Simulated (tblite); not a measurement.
Record of a relaxation.

C5H7O2 (doublet state).
Atom-mapped SMILES: `[CH2:1]=[C:2]([CH:3]=[O:4])[CH2:5][CH2:6][O:7]` (hydrogens: H8, H9 on C1; H10 on C3; H11, H12 on C5; H13, H14 on C6)
Bond orders are those of one Lewis drawing.

Computed with GFN2-xTB (tblite), gas phase: L-BFGS steps from a force-field or distance-geometry start until the largest atomic force falls under 0.01 eV/Å. 12 of its 70 geometries are shown.

Step 0: E = -605.1203 eV, largest atomic force 4.786 eV/Å
```
atom  x, y, z in Å  |  force x, y, z in eV/Å
C1      0.626    1.816    0.254   -0.298   0.540  -0.084
C2      0.548    0.502    0.046    1.592   0.882   1.534
C3      1.571   -0.299    0.769   -1.759  -4.027  -1.895
O4      1.519   -1.543    0.584    0.690   2.746   0.994
C5     -0.457   -0.134   -0.804    0.092   0.573  -0.987
C6     -1.358   -1.128   -0.087   -2.240  -0.210  -2.440
O7     -2.259   -1.646   -1.022    1.347   0.363   1.874
H8      1.374    2.255    0.901   -0.174  -0.025  -0.189
H9     -0.082    2.480   -0.227    0.208   0.085   0.150
H10     2.305    0.150    1.412    0.267   0.336   0.207
H11     0.068   -0.628   -1.653   -0.469   0.102   0.406
H12    -1.099    0.692   -1.207    0.374  -0.766   0.048
H13    -1.986   -0.573    0.656    0.458  -0.600   0.146
H14    -0.771   -1.943    0.357   -0.088   0.002   0.235
```

Step 6: E = -605.6383 eV, largest atomic force 0.282 eV/Å
```
atom  x, y, z in Å  |  force x, y, z in eV/Å
C1      0.626    1.847    0.269    0.049  -0.049   0.044
C2      0.573    0.527    0.083   -0.148  -0.152  -0.111
C3      1.538   -0.370    0.738   -0.078   0.099   0.019
O4      1.551   -1.569    0.628   -0.114  -0.049   0.021
C5     -0.437   -0.101   -0.821   -0.188  -0.029  -0.106
C6     -1.406   -1.107   -0.168   -0.110  -0.091   0.075
O7     -2.250   -1.696   -0.974    0.099   0.015   0.066
H8      1.376    2.286    0.904   -0.035   0.101   0.007
H9     -0.075    2.508   -0.221    0.142  -0.022   0.122
H10     2.273    0.151    1.377    0.070   0.032   0.000
H11     0.052   -0.624   -1.644    0.111   0.007  -0.035
H12    -1.079    0.671   -1.238    0.028   0.180  -0.215
H13    -1.938   -0.631    0.691    0.021  -0.009   0.112
H14    -0.804   -1.894    0.354    0.152  -0.034   0.000
```

Step 13: E = -605.6765 eV, largest atomic force 0.237 eV/Å
```
atom  x, y, z in Å  |  force x, y, z in eV/Å
C1      0.633    1.839    0.284   -0.042   0.046  -0.006
C2      0.544    0.526    0.076    0.040   0.047  -0.067
C3      1.499   -0.374    0.738   -0.085   0.072  -0.038
O4      1.480   -1.575    0.662   -0.098  -0.154   0.050
C5     -0.458   -0.081   -0.850   -0.146  -0.184  -0.029
C6     -1.403   -1.104   -0.160   -0.037  -0.072   0.058
O7     -2.251   -1.732   -0.928    0.149   0.087   0.054
H8      1.374    2.281    0.921    0.124  -0.019   0.142
H9     -0.043    2.524   -0.189   -0.117   0.127  -0.084
H10     2.263    0.152    1.336    0.059  -0.012   0.022
H11     0.062   -0.621   -1.644    0.058  -0.054  -0.035
H12    -1.058    0.697   -1.331   -0.038  -0.045   0.114
H13    -1.915   -0.655    0.734    0.168  -0.017  -0.078
H14    -0.729   -1.876    0.329   -0.035   0.177  -0.102
```

Step 19: E = -605.7071 eV, largest atomic force 0.143 eV/Å
```
atom  x, y, z in Å  |  force x, y, z in eV/Å
C1      0.624    1.856    0.289    0.012  -0.033  -0.032
C2      0.528    0.547    0.042    0.074  -0.027   0.051
C3      1.445   -0.373    0.731    0.027  -0.055  -0.002
O4      1.347   -1.577    0.721   -0.064   0.052   0.043
C5     -0.462   -0.084   -0.882    0.086   0.104   0.021
C6     -1.385   -1.102   -0.152    0.109   0.021  -0.021
O7     -2.229   -1.756   -0.888    0.005  -0.001   0.035
H8      1.379    2.235    0.963   -0.123   0.040  -0.061
H9     -0.037    2.571   -0.173    0.069  -0.015   0.053
H10     2.260    0.124    1.292   -0.045  -0.036  -0.027
H11     0.076   -0.641   -1.654   -0.083   0.071  -0.040
H12    -1.074    0.682   -1.359   -0.063  -0.034  -0.031
H13    -1.840   -0.656    0.767    0.010   0.009  -0.035
H14    -0.633   -1.828    0.282   -0.015  -0.097   0.047
```

Step 25: E = -605.7171 eV, largest atomic force 0.075 eV/Å
```
atom  x, y, z in Å  |  force x, y, z in eV/Å
C1      0.628    1.857    0.285    0.009   0.018   0.013
C2      0.538    0.549    0.028   -0.009   0.014   0.008
C3      1.433   -0.382    0.730   -0.010   0.011   0.020
O4      1.297   -1.582    0.754    0.009   0.030   0.026
C5     -0.458   -0.076   -0.891    0.031   0.016  -0.016
C6     -1.358   -1.102   -0.151   -0.029  -0.020  -0.017
O7     -2.212   -1.757   -0.875   -0.041  -0.040  -0.025
H8      1.360    2.247    0.973    0.019  -0.016   0.007
H9     -0.027    2.583   -0.166   -0.018  -0.056  -0.046
H10     2.259    0.105    1.280   -0.001  -0.025  -0.010
H11     0.063   -0.624   -1.680    0.002   0.027  -0.056
H12    -1.097    0.673   -1.360    0.011   0.039   0.031
H13    -1.807   -0.650    0.765   -0.009   0.016   0.044
H14    -0.619   -1.840    0.287    0.037  -0.013   0.021
```

Step 31: E = -605.7200 eV, largest atomic force 0.060 eV/Å
```
atom  x, y, z in Å  |  force x, y, z in eV/Å
C1      0.629    1.855    0.283   -0.005  -0.008  -0.017
C2      0.540    0.547    0.028   -0.013  -0.018  -0.037
C3      1.427   -0.382    0.737    0.003  -0.032   0.014
O4      1.279   -1.580    0.776    0.010  -0.051   0.024
C5     -0.456   -0.072   -0.896   -0.055  -0.022   0.006
C6     -1.353   -1.107   -0.155    0.000   0.006   0.009
O7     -2.211   -1.766   -0.870    0.031   0.016  -0.006
H8      1.357    2.247    0.975    0.006   0.010   0.000
H9     -0.028    2.567   -0.182   -0.007   0.027  -0.016
H10     2.263    0.097    1.277    0.025   0.030   0.017
H11     0.056   -0.600   -1.706   -0.003   0.010   0.030
H12    -1.099    0.686   -1.345   -0.003   0.021   0.027
H13    -1.796   -0.652    0.766    0.001  -0.007  -0.020
H14    -0.609   -1.841    0.289    0.009   0.019  -0.030
```

Step 38: E = -605.7216 eV, largest atomic force 0.029 eV/Å
```
atom  x, y, z in Å  |  force x, y, z in eV/Å
C1      0.631    1.850    0.275    0.012   0.000   0.007
C2      0.543    0.540    0.029   -0.013   0.004  -0.004
C3      1.427   -0.388    0.745   -0.006   0.014   0.001
O4      1.280   -1.586    0.798   -0.013   0.010  -0.003
C5     -0.461   -0.067   -0.894   -0.014  -0.014   0.003
C6     -1.352   -1.108   -0.157    0.003   0.003   0.001
O7     -2.205   -1.770   -0.875    0.018   0.001  -0.003
H8      1.354    2.248    0.968    0.023   0.015   0.002
H9     -0.027    2.560   -0.197    0.014  -0.003   0.000
H10     2.265    0.098    1.277    0.009   0.006   0.009
H11     0.045   -0.585   -1.712   -0.014  -0.001  -0.004
H12    -1.105    0.702   -1.324   -0.002  -0.014   0.007
H13    -1.796   -0.655    0.764   -0.003  -0.028  -0.005
H14    -0.600   -1.838    0.280   -0.013   0.008  -0.011
```

Step 44: E = -605.7227 eV, largest atomic force 0.037 eV/Å
```
atom  x, y, z in Å  |  force x, y, z in eV/Å
C1      0.642    1.851    0.272   -0.001   0.008  -0.019
C2      0.543    0.541    0.032    0.013   0.006   0.016
C3      1.425   -0.386    0.754    0.000  -0.003  -0.014
O4      1.273   -1.583    0.813    0.000   0.023   0.003
C5     -0.468   -0.064   -0.887    0.015   0.020   0.009
C6     -1.353   -1.113   -0.159   -0.001  -0.024  -0.003
O7     -2.193   -1.776   -0.890   -0.014  -0.015   0.001
H8      1.368    2.255    0.958   -0.005  -0.029  -0.022
H9     -0.014    2.558   -0.207    0.010   0.025   0.005
H10     2.266    0.102    1.282   -0.029  -0.018  -0.007
H11     0.027   -0.577   -1.716    0.022   0.022   0.009
H12    -1.117    0.706   -1.306   -0.006   0.015   0.000
H13    -1.806   -0.675    0.764   -0.005  -0.011  -0.001
H14    -0.595   -1.839    0.270    0.001  -0.018   0.022
```

Step 50: E = -605.7247 eV, largest atomic force 0.044 eV/Å
```
atom  x, y, z in Å  |  force x, y, z in eV/Å
C1      0.665    1.859    0.253   -0.002  -0.005   0.010
C2      0.539    0.547    0.037   -0.029  -0.001   0.013
C3      1.414   -0.380    0.766   -0.022   0.005   0.028
O4      1.252   -1.574    0.845    0.002  -0.038  -0.022
C5     -0.484   -0.052   -0.871   -0.008  -0.010  -0.007
C6     -1.352   -1.135   -0.167    0.005   0.013   0.000
O7     -2.173   -1.802   -0.918    0.019  -0.006   0.004
H8      1.405    2.254    0.929    0.022   0.006  -0.007
H9      0.021    2.577   -0.227    0.005  -0.001  -0.004
H10     2.259    0.103    1.290    0.005   0.022  -0.006
H11     0.006   -0.539   -1.718    0.011   0.010  -0.008
H12    -1.143    0.724   -1.265   -0.012  -0.018   0.011
H13    -1.825   -0.730    0.761    0.006   0.025  -0.005
H14    -0.584   -1.853    0.262   -0.001  -0.001  -0.006
```

Step 56: E = -605.7256 eV, largest atomic force 0.020 eV/Å
```
atom  x, y, z in Å  |  force x, y, z in eV/Å
C1      0.673    1.862    0.248    0.004  -0.002   0.004
C2      0.531    0.549    0.047   -0.005   0.001  -0.014
C3      1.405   -0.379    0.776    0.005  -0.002  -0.016
O4      1.249   -1.575    0.850    0.005   0.004  -0.001
C5     -0.491   -0.049   -0.863   -0.015  -0.003   0.002
C6     -1.351   -1.143   -0.169    0.000   0.001  -0.001
O7     -2.160   -1.815   -0.929    0.002  -0.006   0.005
H8      1.425    2.254    0.912    0.004   0.005   0.009
H9      0.037    2.583   -0.237    0.004  -0.008  -0.006
H10     2.252    0.108    1.292   -0.005  -0.008   0.018
H11     0.002   -0.519   -1.718   -0.003   0.007   0.010
H12    -1.159    0.725   -1.246   -0.005  -0.003  -0.002
H13    -1.832   -0.743    0.756    0.005   0.004  -0.008
H14    -0.582   -1.859    0.259    0.006   0.011   0.001
```

Step 63: E = -605.7259 eV, largest atomic force 0.020 eV/Å
```
atom  x, y, z in Å  |  force x, y, z in eV/Å
C1      0.680    1.862    0.244   -0.008   0.001   0.001
C2      0.530    0.550    0.047    0.012  -0.003   0.013
C3      1.402   -0.380    0.778    0.003  -0.005  -0.006
O4      1.248   -1.575    0.848   -0.004   0.008  -0.008
C5     -0.497   -0.045   -0.861    0.013   0.002   0.010
C6     -1.350   -1.145   -0.170   -0.003  -0.012   0.008
O7     -2.152   -1.825   -0.930    0.001  -0.002  -0.005
H8      1.434    2.254    0.907   -0.009  -0.006  -0.009
H9      0.047    2.583   -0.244    0.007   0.008   0.000
H10     2.245    0.107    1.303   -0.020  -0.002  -0.001
H11    -0.004   -0.509   -1.719   -0.010  -0.002  -0.011
H12    -1.171    0.727   -1.237    0.010   0.009  -0.003
H13    -1.836   -0.748    0.753    0.002   0.003   0.006
H14    -0.576   -1.855    0.259    0.005   0.002   0.006
```

Step 69: E = -605.7261 eV, largest atomic force 0.008 eV/Å
```
atom  x, y, z in Å  |  force x, y, z in eV/Å
C1      0.682    1.862    0.242    0.001   0.000   0.000
C2      0.529    0.550    0.046    0.000   0.002  -0.002
C3      1.399   -0.381    0.777   -0.005   0.003   0.004
O4      1.249   -1.578    0.837    0.001  -0.001  -0.002
C5     -0.499   -0.044   -0.861   -0.001   0.004  -0.004
C6     -1.349   -1.146   -0.168    0.004   0.002  -0.004
O7     -2.145   -1.832   -0.929    0.000   0.000   0.003
H8      1.436    2.252    0.905    0.002   0.000   0.001
H9      0.053    2.586   -0.248   -0.001  -0.003  -0.001
H10     2.233    0.106    1.315   -0.001   0.000   0.000
H11    -0.010   -0.506   -1.723   -0.001  -0.006   0.005
H12    -1.173    0.729   -1.233   -0.001   0.006   0.003
H13    -1.839   -0.749    0.754    0.005  -0.001  -0.003
H14    -0.569   -1.850    0.263   -0.002  -0.005   0.000
```

Task: Summarise the path.

Result: The energy falls by 0.6058 eV from step 0 to step 69; nine tenths of that is first reached at step 12. It falls at every step. The largest force goes from 4.786 to 0.008 eV/Å. Among the bonds C6–O7 changes most, from 1.397 to 1.297 Å; the atoms move by 0.182 Å rms after alignment.

What follows is the cost of the whole relaxation. The run took 0.25 s wall on Arm Neoverse V2, one thread, shared host with 192 logical CPUs at a one-minute load of 57.
